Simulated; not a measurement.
All-electron atom: Bk- in [Rn] 5f10 7s2.

Method: scalar-relativistic Kohn-Sham, LDA (Slater exchange, Perdew-Wang correlation), spin-unpolarised, spherical densities, finite nucleus; Fermi nuclear charge, rms radius 5.82 fm (estimated from 0.836 A^(1/3) + 0.57 fm); hard spherical wall at 1.5 bohr; computed with a radial shooting solver on a logarithmic mesh with Libxc functionals.

Energy parts (eV):
total: -868814.25
kinetic: 1057456.71
electron-nucleus: -2254946.09
Hartree: 342844.11
exchange-correlation: -14168.98

Orbitals (lengths in bohr, moments of r in powers of bohr; r(90%) holds 90 % of the orbital's charge):
| orbital | occ. | eigenvalue (eV) | <r^2> | r(90%) | <1/r> |
|---|---|---|---|---|---|
| 1s | 2 | -131692.6 | 0.0002250 | 0.0235 | 135.1 |
| 2s | 2 | -24929.10 | 0.003337 | 0.0828 | 31.90 |
| 2p | 6 | -20274.93 | 0.003071 | 0.0819 | 25.85 |
| 3s | 2 | -6213.962 | 0.02141 | 0.201 | 11.69 |
| 3p | 6 | -4938.323 | 0.02346 | 0.213 | 10.01 |
| 3d | 10 | -3915.096 | 0.01963 | 0.200 | 9.228 |
| 4s | 2 | -1458.566 | 0.09833 | 0.422 | 5.103 |
| 4p | 6 | -1044.885 | 0.1169 | 0.463 | 4.418 |
| 4d | 10 | -657.4450 | 0.1276 | 0.492 | 3.979 |
| 4f | 14 | -255.9723 | 0.1255 | 0.507 | 3.626 |
| 5s | 2 | -182.3172 | 0.4314 | 0.882 | 2.262 |
| 5p | 6 | -59.0985 | 0.5528 | 1.00 | 1.915 |
| 5d | 10 | 65.3254 | 0.6884 | 1.11 | 1.639 |
| 5f | 10 | 192.9013 | 0.8245 | 1.19 | 1.420 |
| 6s | 2 | 166.9875 | 0.9931 | 1.26 | 1.494 |
| 6p | 6 | 244.2573 | 0.9944 | 1.28 | 1.540 |
| 6d | 0 | 342.4370 | 0.9523 | 1.29 | 1.618 |
| 6f | 0 | 457.4120 | 0.8725 | 1.30 | 1.679 |
| 7s | 2 | 582.2732 | 0.9453 | 1.33 | 1.792 |
| 7p | 0 | 684.2496 | 0.9259 | 1.33 | 1.802 |

The highest occupied level is 7s at 582.27 eV. The configuration is held as typed, so some empty levels lie below it. The electron density at the nucleus is 1.052e+07 e/bohr^3 (large components only).

Time and hardware: the calculation behind this needed 0.23 s (wall time) on one thread (processor not recorded).
